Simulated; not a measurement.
All-electron atom: Nb4+ in [Ar] 3d10 4s1.75 4p6 4d1.25 (fractional occupations, a model configuration).

Method: scalar-relativistic Kohn-Sham, BLYP, spin-polarised, spherical densities, finite nucleus; open shells are filled with parallel spins first (spin-orbit coupling, left out, can overturn this in heavy ions); Fermi nuclear charge, rms radius 4.324 fm; computed with a radial shooting solver on a logarithmic mesh with Libxc functionals.

Energy parts (hartree):
part                       energy
total                 -3816.53391
kinetic                3929.85240
electron-nucleus      -9129.76149
Hartree                1501.16856
exchange-correlation   -117.79338

Orbitals (lengths in bohr, moments of r in powers of bohr):
orbital  occ.  eigenvalue (hartree)     <r^2>
1s up       1             -693.0889  0.001757
1s down     1             -693.0871  0.001757
2s up       1             -98.48060   0.02944
2s down     1             -98.47293   0.02944
2p up       3             -88.13721   0.02318
2p down     3             -88.13108   0.02318
3s up       1             -17.88484    0.2252
3s down     1             -17.87903    0.2251
3p up       3             -14.50505    0.2314
3p down     3             -14.49871    0.2313
3d up       5              -8.97923    0.2257
3d down     5              -8.97066    0.2254
4s up       1              -3.84024     1.452
4s down  0.75              -3.79249     1.448
4p up       3              -2.93110     1.774
4p down     3              -2.88104     1.774
4d up    1.25              -1.62876     2.976
4d down     0              -1.58098     3.038
5s up       0              -1.31589     7.476
5s down     0              -1.29659     7.641
5p up       0              -1.06912     9.536

The highest occupied level is 4d up at -44.321 eV. The density falls to 0.001 e/bohr^3 at r = 3.04 bohr. The spin density at the nucleus is 29.20 e/bohr^3 (1s 0.13, 2s -0.24, 3s 0.17, 4s 29.14). Spin moment in Bohr magnetons: 1.5. Summed over all electrons, <r^2> = 21.20 bohr^2, which gives a Langevin (diamagnetic) susceptibility term of -16.8 x 10^-6 cm^3/mol.

Time and hardware: the run behind this needed 0.31 s of wall time on one thread (processor not recorded).
